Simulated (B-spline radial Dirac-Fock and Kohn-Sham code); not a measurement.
**6s photoionisation of Cm⁺ near threshold**

System: Cm⁺ in the configuration [Rn] 5f7 7s2. The computed 6s threshold is 72.60 eV; without correlation, outer thresholds are uncertain by 1 to 2 eV. With an open shell the threshold is an average over the terms of the final ion.

Input file task.json (cfg lists n, l and occupation; rrms is the nuclear radius in fm):

```json
{"items": [{
  "Z": 96,
  "q": 1,
  "cfg": [[1, 0, 2], [2, 0, 2], [2, 1, 6], [3, 0, 2], [3, 1, 6], [3, 2, 10], [4, 0, 2], [4, 1, 6], [4, 2, 10], [4, 3, 14], [5, 0, 2], [5, 1, 6], [5, 2, 10], [5, 3, 7], [6, 0, 2], [6, 1, 6], [7, 0, 2]],
  "A": 247,
  "rrms": 5.8153,
  "do": ["binding", "quiet", "photo", "scan"],
  "hv": [40.81, 80, 234.0, 588.0, 1410.0, 1486.9, 4000, 5414.7, 10200.0, 15000, 23200.0, 23400.0, 30000, 36300.0, 40000, 161000.0]
}]}
```

Run with: `python xray_run.py task.json out`

Model: the independent-particle Dirac-Slater model, thresholds from Dirac-Fock. Program: a B-spline atomic structure program. Interchannel coupling and autoionising resonances are not included, so magnitudes near threshold are approximate.

Task: How do σ and β run from threshold to 400 eV kinetic energy?

Result: The cross section shows no minimum in this range. It is largest at the lowest energy, 0.235 Mb. β ranges from -0.85 (at 34.2 eV) to 1.07.

```
kinetic energy (eV)  σ (Mb)      β
                1.5   0.235  -0.37
                2.3   0.226  -0.40
                3.7   0.213  -0.44
                5.7   0.195  -0.50
                9.0   0.171  -0.59
               14.0   0.142  -0.70
               21.9   0.112  -0.82
               34.2  0.0842  -0.85
               53.5  0.0628  -0.71
               83.7  0.0465  -0.34
              130.9  0.0342   0.15
              204.6  0.0237   0.57
              319.9  0.0158   0.93
```
